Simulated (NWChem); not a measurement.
|  | SMILES | formula | geometry optimised at |
|---|---|---|---|
| A | [F][Ga]([Br])[OH] | GaHOBrF | PBE0/def2-SVP |
| B | [OH2]->[Ag][SH] | AgH3SO | PBE-D3(BJ)/def2-SVP |
| C | [OH][Cu]<-[OH2] | CuH3O2 | B3LYP/6-31G* (spherical d) |
| D | [Cl][Bi]([Cl])[TeH] | BiHTeCl2 | PBE0/def2-SVP |

Q: Rank by dipole moment, lowest first, as NWChem gives it at OLYP/def2-SVP; def2 core potentials past Kr. Flexible species stand in one conformer each, which need not be the lowest.

A: A (1.10 D), D (3.67 D), C (5.98 D), B (6.91 D)
